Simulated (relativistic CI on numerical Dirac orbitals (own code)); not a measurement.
Computed by Dirac-Coulomb-Breit CI, separate exchange-only KLI orbitals for each configuration, QED by a radiative potential, unscaled Slater integrals (own radial code, finite nucleus).

The strongest absorption lines from the ground level of an ion, among the configurations computed and to levels below about 2450 eV (vacuum wavelength in nm, gf): 0.96952 (1.6), 0.97027 (4.1), 0.97424 (4.1), 1.0027 (0.13), 1.0489 (1.6), 1.0503 (0.45), 1.0760 (0.56), 2.5642 (1.3).

Which ion is it?
A. Cn LXXVIII
B. Db LXXIII
C. Cn LXXX
D. Cf LXVI

C. Cn LXXX has 33 electrons and the ground level 4s²4p³ ²P°3/2; the strongest line goes to 4s²4p²4d ²D3/2. The pattern of lines fixes the number of electrons, and along that sequence the line energies rise steadily with the charge (about as its square where n changes within one kind of shell, about linearly where n is kept but much faster in heavy ions where fine structure, which grows about as Z⁴, sets the gap, and irregularly where shells cross), which fixes Z. Configurations outside the model, such as inner-shell arrays, can give stronger lines. At this charge energies of transitions that change n are usually good to better than 1 %, and those within a shell (Δn = 0) to a few per cent.

LS names give the leading component of a level, which can be under half, so a name can repeat, a term be missing and a line seem to break the LS rules.

Time and hardware: the calculation behind this needed 0.81 s of wall time on one thread (processor not recorded).
